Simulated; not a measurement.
C₆H₁₂HfO₆⁻, relaxed as a doublet with UKS r2SCAN-D4/def2-SVP, starting from the r2SCAN-D4/def2-SVP geometry of the neutral singlet. Force threshold 0.03 eV/Å.

In the def2 sets Hf takes a core potential; there is no spin–orbit coupling. The highest occupied level of the relaxed charge -1 doublet lies above zero (up to 1.42 eV). By energy differences, losing it releases 0.30 eV (each at its own geometry, to the charge 0 singlet, at PBE0-D4/def2-TZVP). The relaxation made no stability test and no search for a lower SCF solution. No other spin state of charge -1 was run. The name describes the singlet; other states may take another shape.

Start:

```tsv
atom	x (Å)	y (Å)	z (Å)
Hf1	-0.3231	0.0269	0.3239
O2	-0.3154	0.9270	2.0279
C3	-0.2837	1.7224	3.1661
H4	0.2819	2.6544	2.9852
H5	0.2014	1.1875	4.0031
H6	-1.3054	1.9977	3.4863
O7	-2.0729	-0.7717	0.1968
C8	-3.2506	-1.5036	0.1177
H9	-3.0663	-2.5108	-0.2978
H10	-3.9833	-0.9955	-0.5360
H11	-3.7118	-1.6229	1.1155
O12	1.9566	0.0498	0.1959
C13	1.9637	-1.1937	0.4170
C14	3.2273	-1.9902	0.3973
O15	0.8389	-1.7831	0.6266
H16	4.0921	-1.3456	0.5969
H17	3.3391	-2.4237	-0.6100
H18	3.1695	-2.8198	1.1140
O19	-0.4090	1.7633	-0.9754
C20	-0.1401	1.0874	-2.0378
C21	-0.0573	1.7872	-3.3551
O22	0.0250	-0.1595	-1.9291
H23	0.4956	2.7299	-3.2428
H24	-1.0793	2.0447	-3.6763
H25	0.4072	1.1420	-4.1100
```

```
         step  energy (eV)  largest force component (eV/Å)  SCF passes
            1  -19991.3815                           1.881          28
            2  -19991.6800                           1.089          34
            3  -19991.7223                           0.495          32
            4  -19991.7623                           0.466          33
            5  -19991.7824                           0.420          32
            6  -19991.8464                           0.586          35
            7  -19991.8969                           0.725          33
            8  -19991.9396                           0.431          28
            9  -19991.9721                           0.341          30
           10  -19991.9887                           0.387          30
           11  -19991.9963                           0.385          23
           14  -19992.0092                           0.119          23
           17  -19992.0210                           0.062          23
           20  -19992.0253                           0.205          23
           23  -19992.0287                           0.055          23
           26  -19992.0308                           0.056          25
           29  -19992.0325                           0.147          22
           32  -19992.0364                           0.072          23
35 (rejected)  -19992.0373                           0.283          22
           38  -19992.0405                           0.098          22
41 (rejected)  -19992.0424                           0.189          22
           44  -19992.0444                           0.070          22
           47  -19992.0452                           0.011          24
           48  -19992.0464                           0.026          22
```

Force components are those of the run's own axes.

End:

```xyz
25

Hf   -0.3753    0.1048    0.6361
O    -0.6919    1.2445    2.2307
C    -0.1435    2.0995    3.1604
H    -0.2526    3.1653    2.8597
H     0.9424    1.9168    3.3150
H    -0.6376    1.9967    4.1524
O    -2.1641   -0.7606    0.3970
C    -2.7615   -1.8286   -0.2368
H    -2.3962   -2.8027    0.1544
H    -2.5658   -1.8292   -1.3313
H    -3.8663   -1.8210   -0.1031
O     1.7223    0.1581    0.5643
C     1.8133   -1.1420    0.9603
C     2.7550   -2.0240    0.1992
O     0.5591   -1.6522    1.1906
H     3.7611   -1.5758    0.1571
H     2.4034   -2.1632   -0.8510
H     2.8214   -3.0211    0.6641
O    -0.4256    1.8299   -0.8277
C    -0.2609    1.0659   -1.8359
C    -0.0585    1.6846   -3.1961
O    -0.2214   -0.1843   -1.6881
H     0.9942    2.0031   -3.2725
H    -0.6869    2.5796   -3.3077
H    -0.2641    0.9556   -3.9910
```

By distances, no bond broke or formed. The bond that changes most is Hf1–O12, from 2.28 to 2.10 Å (atoms count from 1).

The force fell under the threshold at step 31, but the optimiser went on and released 0.012 eV more. No frequencies were taken in this run, so the end may be a saddle point.

It took 2.4 min on 2 threads of AMD EPYC 7R13 on a shared host and a share (18 GiB) of an NVIDIA H100 80GB HBM3, peak host memory 1 GiB.
